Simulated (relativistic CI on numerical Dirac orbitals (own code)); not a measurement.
**Sensitivity of the levels of No8+ to α and to the nuclear radius**

Method of calculation: Dirac-Coulomb-Breit CI, separate exchange-only KLI orbitals for each configuration, derivatives by finite differences, unscaled Slater integrals, QED left out (own radial code, finite nucleus).

Configuration list (outside the closed core [Xe] 4f14 5d10 6p6): 5f⁸6s², 5f¹⁰, 5f⁹6s. Levels of other configurations are missing.

With x = (α/α₀)² − 1 an excitation energy changes as ω = ω₀ + qx; K = 2q/ω₀ is the relative enhancement. Terms are leading LS components, so labels can repeat. The field-shift factor is F = δν/δ⟨r²⟩ for the transition from the lowest level.

Lowest level 5f⁸6s² ⁷F6.

```csv
Level,ω₀ (cm⁻¹),q (cm⁻¹),K,F (GHz/fm²)
5f⁸6s² ⁷F4,7053.2,-3149,-0.893,0.21
5f⁸6s² ⁷F5,10826.4,13220,2.44,5.7
5f⁸6s² ⁷F2,15043.7,4330,0.576,3.75
5f⁸6s² ⁷F3,15458.2,13070,1.69,6.43
5f⁸6s² ⁷F1,19649.3,16170,1.65,8.06
5f⁸6s² ⁷F0,19700.2,13160,1.34,7.19
5f⁸6s² ³H6,24936.8,-3688,-0.296,2.85
5f⁸6s² ⁷F4,29223.4,13100,0.896,8.57
5f⁸6s² ⁵L10,33622.1,5158,0.307,6.85
5f⁸6s² ⁵D4,33869.4,8297,0.49,7.88
5f⁸6s² ⁵H7,34989.2,2920,0.167,6.38
5f⁸6s² ⁵H5,36921.6,7651,0.414,8.13
5f⁸6s² ⁷F2,38072.9,11640,0.612,9.57
5f⁸6s² ⁵L8,38727.2,5547,0.286,7.75
5f⁸6s² ⁵G3,39233.6,8072,0.411,8.64
5f⁸6s² ⁵L9,39834.2,9050,0.454,8.95
5f⁸6s² ⁵L6,41203.4,11510,0.559,9.98
5f⁸6s² ⁵G2,42757.6,9827,0.46,9.74
5f⁸6s² ⁵G5,44058.2,3645,0.165,7.98
5f⁸6s² ³H6,45564.5,10440,0.458,10.3
5f⁸6s² ⁵I7,46826.1,10820,0.462,10.6
5f⁸6s² ³P0,46833.1,11510,0.492,11
5f⁸6s² ⁵F4,48356.8,10660,0.441,10.8
```

At this charge configurations can still be misplaced by up to about 7 % of their energy. Terms inside the open d or f shell come out 10 to 20 % too wide with unscaled integrals. Levels and lines within the n = 5 or 6 shells can be off by up to 10 % or somewhat more, and those that change n by about 2 %, since core polarisation is missing.
